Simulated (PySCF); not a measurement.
**A survey of $^{33}$S NMR shifts**

Computed data (PySCF): structure optimised with GFN2-xTB, NMR shieldings at PBE0/pcSseg-1/GIAO. Isolated molecule, single conformer, no relativistic terms, fast rotation and ring inversion assumed for equivalent nuclei.

Shieldings were converted by a linear fit to measured shifts: $^{33}$S (scatter 33.3 ppm rms vs sulfate, solution or neat liquid). A few per cent of atoms miss by over 2 rms, more outside the fitted compound classes.

(1) Give the $^{33}$S shifts of `CC[C@@H](C)[Si@@H](OC)SC`, `CCC#C[Si@H](S)SC`, `C#C[Si]1(SCC#N)SCCS1`, `CC[S@@](=O)CC[C@H](C)[SiH3]`, `CSC[C@@H](S)CS`, `CCCS(=O)(=O)C(F)(F)F`.

(2) Match the shifts 5, -388, -462 ppm to `CC[C@@H](C)[Si@H](OC)SC`, `Cc1pcc(C(F)(F)F)s1`, `CO[Si](C)(C)CCCS`.

Answers

(1) 
```csv
compound,environment,δ (ppm)
CC[C@@H](C)[Si@@H](OC)SC,"sulfur bonded to C, Si",-491
[CH3:1][CH2:2][C:3]#[C:4][Si@H:5]([SH:6])[S:7][CH3:8],"S7: sulfur bonded to C, Si",-471
[CH3:1][CH2:2][C:3]#[C:4][Si@H:5]([SH:6])[S:7][CH3:8],"S6: sulfur bonded to Si, H",-530
[CH:1]#[C:2][Si:3]1([S:4][CH2:5][C:6]#[N:7])[S:8][CH2:9][CH2:10][S:11]1,"S4: sulfur bonded to C, Si",-368
[CH:1]#[C:2][Si:3]1([S:4][CH2:5][C:6]#[N:7])[S:8][CH2:9][CH2:10][S:11]1,"S8/11: sulfur bonded to C, Si, in a 5-membered ring (×2)",-377
CC[S@@](=O)CC[C@H](C)[SiH3],sulfoxide sulfur,-3
[CH3:1][S:2][CH2:3][C@@H:4]([SH:5])[CH2:6][SH:7],S5: thiol sulfur,-370
[CH3:1][S:2][CH2:3][C@@H:4]([SH:5])[CH2:6][SH:7],S2: sulfide sulfur,-371
[CH3:1][S:2][CH2:3][C@@H:4]([SH:5])[CH2:6][SH:7],S7: thiol sulfur,-423
CCCS(=O)(=O)C(F)(F)F,sulfone sulfur,-17
```

(2) 5: Cc1pcc(C(F)(F)F)s1 (aromatic ring sulfur); -388: CO[Si](C)(C)CCCS (thiol sulfur); -462: CC[C@@H](C)[Si@H](OC)SC (sulfur bonded to C, Si).

Run times: 9 timed runs behind this (PBE0/pcSseg-1 NMR shielding; inputs of 14 to 25 atoms) took 27 s to 1.7 min of wall time each (median 69 s), on one thread of various Arm Neoverse and Intel Xeon processors (where recorded). Some hosts were shared with other jobs.
